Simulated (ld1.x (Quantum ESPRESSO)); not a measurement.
## tellurium: TM pseudisation with PBE, scalar-relativistic reference atom.

| Item | Value |
| --- | --- |
| Element | Te (Z = 52) |
| Generator | ld1.x (Quantum ESPRESSO) 7.5 |
| Type | norm-conserving Troullier–Martins (Kleinman–Bylander form) |
| Functional | PBE |
| Relativity | scalar-relativistic |
| Frozen core | [Kr] |
| Valence charge | 16 |
| Reference configuration | 4d10 5s2 5p2 (charge +2) |
| Partial waves | 5s (bound): rc 1.35 bohr; 5p (bound): rc 2.20 bohr; 4d (bound): rc 1.25 bohr |
| Local potential | all-electron potential smoothed inside 1.75 bohr (lloc = -2) |
| Core correction | a·sin(br)/r model core inside 1.15 bohr |

All-electron outer shells of the reference configuration (PBE, scalar-relativistic, ld1.x):

| shell | level (eV) | outermost node (bohr) | outermost maximum (bohr) |
| --- | --- | --- | --- |
| 4p | -133.82 | 0.38 | 0.74 |
| 4d | -60.99 | 0.36 | 0.81 |
| 5s | -32.71 | 0.91 | 1.75 |
| 5p | -22.30 | 0.99 | 2.04 |

(1) Estimate the cutoffs (Ry, on a coarse ladder) from which the occupation-weighted sum of valence levels, in a spherical-Bessel basis at the reference potential, stays within 10 and 1 mRy of its value at 400 Ry.

(2) What does a ghost test show?

(3) Tests: 4d10 5s2 5p4; 4d10 5s2 5p3; 4d10 5s2 5p1; 4d10 5s1 5p5; 4d10 5s2 5p0; 4d10 5s2 5p3.5; 4d10 5s2 5p4.3. Which has the largest error in its energy relative to the reference configuration, and how large is it?

## Answers

(1) 120 Ry and 200 Ry.

(2) No extra level below or beside the all-electron valence levels (s, p, d, f tested).

(3) 4d10 5s2 5p4.3, with +31 meV (all-electron minus pseudo) on -29.12 eV.

Run time: the run behind this took 2.5 s of wall time on one thread (processor not recorded).
